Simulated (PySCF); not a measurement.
# A small calculation by hand: oscillator strength and radiative lifetime

Al(H)3(OMe2) (C2H9AlO), SMILES COC.[AlH3] (of its parts, which are bonded in the computed structure), neutral, multiplicity 1.

Coordinates come from a PBE0-D3(BJ)/def2-SVP optimisation.

TDA-LC-ωPBE/def2-SVPD run with PySCF puts the first singlet state with f over 0.02 at 7.98 eV (vertical), with the transition dipole (0.129, 0.961, 0.000) in atomic units.

Problem. Find the oscillator strength, the wavelength and the radiative lifetime that this transition would have in vacuum if emission retraced absorption.

Solution. 
|μ|² = 0.9402 au, so |μ| = 2.46 D. ΔE = 7.98/27.211 = 0.2933 hartree. f = (2/3) ΔE |μ|² = 0.184 (the program prints 0.184).
λ = 1239.84/7.98 = 155 nm; ν = 64363 cm⁻¹.
Einstein's coefficient A = 0.6670 ν² f s⁻¹ (ν in cm⁻¹) = 5.1e8 s⁻¹, so τ = 1/A = 2.0 ns. This state is S3; the lower singlets have f = 0.011, 0.013. The figure is the radiative limit of this one transition; relaxation, internal conversion, crossing to triplets and a medium change what is measured.
